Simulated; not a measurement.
Correlation energies from several functionals, in hartree. Species: Rg [Rn] 5f14 6d10 7s1; Re46+ [Ar] 3d10 4s1; Cl2+ [Ne] 3s2 3p3. All-electron calculation, non-relativistic Kohn-Sham, exchange-only PBE, spin-polarised, spherical densities, point nucleus. Program: a radial shooting solver on a logarithmic mesh with Libxc functionals. Every spin shell is full or empty, so the densities are truly spherical. Functionals are evaluated on that one density, not self-consistently.

PW92: Rg -12.083; Re46+ -3.6934; Cl2+ -1.1947
PZ: Rg -12.100; Re46+ -3.7049; Cl2+ -1.1886
Wigner: Rg -6.0190; Re46+ -1.5863; Cl2+ -0.70522
Chachiyo: Rg -11.964; Re46+ -3.6698; Cl2+ -1.1707
PBEsol: Rg -8.1586; Re46+ -1.9396; Cl2+ -0.65007
LYP: Rg -6.1957; Re46+ -1.6388; Cl2+ -0.60570
P86: Rg -8.2077; Re46+ -2.1966; Cl2+ -0.63036
PW91: Rg -7.8445; Re46+ -1.9205; Cl2+ -0.61141
AM05: Rg -11.465; Re46+ -3.4352; Cl2+ -1.0830
OP (B88): Rg -6.1151; Re46+ -1.6074; Cl2+ -0.57919
TPSS: Rg -7.3385; Re46+ -1.6847; Cl2+ -0.55909
revTPSS: Rg -7.3891; Re46+ -1.6958; Cl2+ -0.57296
SCAN: Rg -7.3986; Re46+ -1.6883; Cl2+ -0.55251
B95: Rg -9.1850; Re46+ -2.4263; Cl2+ -0.65419

Run times: 3 timed runs behind this needed 0.17 to 0.52 s of wall time each, on one thread (processor not recorded).
